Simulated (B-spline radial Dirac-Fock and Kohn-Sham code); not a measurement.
X-ray lines that fill the 3p3/2 vacancy in Bk²⁺

System: berkelium as Bk²⁺, configuration [Rn] 5f9, inside a Watson sphere of charge -2 and radius 1.8 Å (a model of the Madelung potential; inside it an electron's potential energy is raised by 16.0 eV).

Input of the calculation (task.json; shells as n, l, electrons):

```json
{"items": [{
  "Z": 97,
  "q": 2,
  "cfg": [[1, 0, 2], [2, 0, 2], [2, 1, 6], [3, 0, 2], [3, 1, 6], [3, 2, 10], [4, 0, 2], [4, 1, 6], [4, 2, 10], [4, 3, 14], [5, 0, 2], [5, 1, 6], [5, 2, 10], [5, 3, 9], [6, 0, 2], [6, 1, 6]],
  "A": 247,
  "rrms": 5.8153,
  "watson": [-2, 1.8],
  "do": ["binding", "quiet", "decay"],
  "holes": ["K", "L1", "L2", "L3", "M1", "M2", "M3", "M4", "M5", "N1", "N2", "N3", "N4", "N5", "N6", "N7"]
}]}
```

Launch: `python xray_run.py task.json out`

Model: a relativistic independent-particle model: LDA orbitals of the hole state, radiative multipoles to third order, Auger rates from the Coulomb interaction with a continuum orbital, Dirac-Fock energies. Program: a radial finite-basis atomic code.

```csv
line,multipole,energy (eV),width (meV),share (%)
M3-M4,E1,629.8,0.180,0.0932
M3-M5,E1,855.5,4.36,2.26
M3-N1,E1,3230.0,30.2,15.7
M3-N2,E2,3416.8,0.110,0.0570
M3-N3,E2,3730.6,0.0933,0.0484
M3-N4,E1,4025.5,14.1,7.30
Mγ (M3-N5),E1,4082.1,104,54.0
M3-N6,E2,4472.3,0.286,0.149
M3-N7,E2,4487.2,1.70,0.884
M3-O1,E1,4580.0,7.97,4.14
M3-O4,E1,4849.8,3.25,1.69
M3-O5,E1,4861.4,24.6,12.8
M3-P1,E1,4927.1,1.60,0.832
M3-O7,E2,4983.6,0.0914,0.0474
```

The listed lines hold 100.0 % of the radiative rate. The radiative width is 0.193 eV in the length form and 0.192 eV in the velocity form; the two differ because the transition energies are not eigenvalue differences of the potential that gave the orbitals.
